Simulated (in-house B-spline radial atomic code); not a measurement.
A run on Nd- that did not converge. Method: scalar-relativistic (X2C) BHandHLYP, spin-polarised, spherical fractional occupations, Fermi nucleus of rms radius 4.9123 fm; computed with an all-electron radial atomic-structure program (B-spline basis).

Command:
```bash
python run_scf.py task.json out
```
Settings (nuclear radius in fm, mass in u):
```
Z                60
configuration    [Xe] 4f5 6s2
hamiltonian      x2c
method           bhandhlyp
spin_polarised   True
nucleus          fermi
rms_radius       4.9123
atomic_mass      141.90773
speed_of_light   137.035999084
```

First and last ten iterations of the last attempt (damped for 15 steps, keeping 80 % of the old Fock matrix, then DIIS):
```
 iter        energy (Eh)    residual
    1       -9610.042498    5.15e-01
    2       -9607.393046    6.64e-01
    3       -9615.148494    4.24e-01
    4       -9619.175709    2.57e-01
    5       -9621.167462    1.55e-01
    6       -9622.101152    9.86e-02
    7       -9622.515771    5.85e-02
    8       -9616.348055    2.14e-01
    9       -9621.706302    1.22e-01
   10       -9622.361303    7.53e-02
  111       -9615.794354    2.29e-01
  112       -9615.802352    2.29e-01
  113       -9615.781238    2.30e-01
  114       -9615.767209    2.30e-01
  115       -9615.752760    2.30e-01
  116       -9615.816396    2.29e-01
  117       -9615.779154    2.30e-01
  118       -9615.786343    2.30e-01
  119       -9622.485297    6.23e-02
  120       -9622.496086    6.11e-02
 not converged after 120 iterations
```

The smallest residual met was 3.8e-02; the threshold is about 6e-07. No energy from this run should be used.Radii and densities under X2C are those of the two-component orbitals, without the picture-change correction, which makes inner s shells of heavy atoms about 5 % too small.

The calculation behind this lasted 8.4 s of wall time on one thread (processor not recorded).
